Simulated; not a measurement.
The numbers below are computed, except where a source is named.
Species: Lv I. Configuration: [Rn] 5f14 6d10 7s1.5 7p4 7d0.5 (fractional occupations, a model configuration). Level of theory: Dirac Kohn-Sham, LDA (Slater exchange, Perdew-Wang correlation), spin-unpolarised, spherical densities, point nucleus; open shells fill j = l - 1/2 first (a radial shooting solver on a logarithmic mesh with Libxc functionals).

Spin-orbit splittings of the eigenvalues, e(l+1/2) - e(l-1/2), with zeta = 2 splitting/(2l+1) and mean radii in bohr:

2p: occ. 6; splitting (eV) 13430; zeta (eV) 8956; <r> j=l-1/2 0.02854; <r> j=l+1/2 0.04282
3p: occ. 6; splitting (eV) 3274; zeta (eV) 2183; <r> j=l-1/2 0.09173; <r> j=l+1/2 0.1172
3d: occ. 10; splitting (eV) 525.8; zeta (eV) 210.3; <r> j=l-1/2 0.09968; <r> j=l+1/2 0.1064
4p: occ. 6; splitting (eV) 944.6; zeta (eV) 629.7; <r> j=l-1/2 0.2093; <r> j=l+1/2 0.2555
4d: occ. 10; splitting (eV) 144.2; zeta (eV) 57.69; <r> j=l-1/2 0.2464; <r> j=l+1/2 0.2582
4f: occ. 14; splitting (eV) 42.95; zeta (eV) 12.27; <r> j=l-1/2 0.2370; <r> j=l+1/2 0.2424
5p: occ. 6; splitting (eV) 278.8; zeta (eV) 185.9; <r> j=l-1/2 0.4261; <r> j=l+1/2 0.5149
5d: occ. 10; splitting (eV) 37.85; zeta (eV) 15.14; <r> j=l-1/2 0.5399; <r> j=l+1/2 0.5651
5f: occ. 14; splitting (eV) 8.530; zeta (eV) 2.437; <r> j=l-1/2 0.6351; <r> j=l+1/2 0.6501
6p: occ. 6; splitting (eV) 63.77; zeta (eV) 42.52; <r> j=l-1/2 0.8883; <r> j=l+1/2 1.108
6d: occ. 10; splitting (eV) 5.617; zeta (eV) 2.247; <r> j=l-1/2 1.359; <r> j=l+1/2 1.453
7p: occ. 4; splitting (eV) 6.878; zeta (eV) 4.585; <r> j=l-1/2 2.304; <r> j=l+1/2 3.213
7d: occ. 0.5; splitting (eV) 0.03026; zeta (eV) 0.01210; <r> j=l-1/2 11.03; <r> j=l+1/2 11.81

The run behind this took 0.25 s (wall time) on one thread of Arm Neoverse V2. The host was shared with other jobs.
